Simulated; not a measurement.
Reactions of ClF₂HSTi, SMILES `[F][Ti]([F])([SH])[Cl]`.

Isolated molecules relaxed with PBE0-D4/def2-TZVP; ΔE leaves out vibrations. CCSD(T)/CBS adds triple-zeta CCSD(T) − MP2 to the extrapolated MP2 energy (def2 sets, frozen cores). Functionals use def2-TZVPP. Elements past krypton have def2 core potentials. For I, In, Ti, W, Zr outer-core shells are correlated without core-valence functions, which leaves a few kJ/mol of doubt a bond. Scalar relativity is left out up to krypton. One conformer a species, not always the lowest.

```json
{"reaction": "`[F][Ti]([F])([SH])[Cl]` + `FC1=N[SiH]1F` → `[F][Ti]([F])([F])[SH]` + `FC1=N[SiH]1Cl`", "PBE0-D4 (kJ/mol)": "17", "CCSD(T)/CBS(def2) (kJ/mol)": "28"}
{"reaction": "`[F][Ti]([F])([SH])[Cl]` + `B[Si](O)(O)F` → `[OH][Ti]([F])([SH])[Cl]` + `B[Si](O)(F)F`", "PBE0-D4 (kJ/mol)": "-5", "CCSD(T)/CBS(def2) (kJ/mol)": "-14"}
{"reaction": "`[F][Ti]([F])([SH])[Cl]` + `[OH][In]([SH])[O][SiH3]` → `[F][Ti]([F])([SH])[SH]` + `[OH][In]([Cl])[O][SiH3]`", "PBE0-D4 (kJ/mol)": "42", "CCSD(T)/CBS(def2) (kJ/mol)": "40"}
{"reaction": "`[F][Ti]([F])([SH])[Cl]` + `[OH][Zr]([OH])([OH])[I]` → `[F][Ti]([F])([Cl])[I]` + `[OH][Zr]([OH])([OH])[SH]`", "PBE0-D4 (kJ/mol)": "20", "CCSD(T)/CBS(def2) (kJ/mol)": "20"}
{"reaction": "`[F][Ti]([F])([SH])[Cl]` + `C[O][W](=[O])([OH])([Cl])[Cl]` → `C[O][Ti]([F])([SH])[Cl]` + `[O]=[W]([OH])([F])([Cl])[Cl]`", "PBE0-D4 (kJ/mol)": "18", "CCSD(T)/CBS(def2) (kJ/mol)": "17"}
```

Largest T1 diagnostic: 0.026, for `[F][Ti]([F])([SH])[SH]`, so its coupled-cluster energy is less sure.

Wall-clock times of runs on species here (5 to 11 atoms): PBE0-D4/def2-TZVPP single point (16 runs), 1.9 to 17 s each on 2 to 4 threads, plus one NVIDIA H100 GPU for 2 of the runs; CCSD(T)/def2-TZVPP single point (16 runs), 6.5 s to 7.9 min each on 2 to 4 threads, plus one NVIDIA H100 GPU for 3 of the runs. They ran on various AMD EPYC, Arm Neoverse and Intel Xeon processors (where recorded). Some hosts and some GPUs were shared with other jobs. The program was a development build.
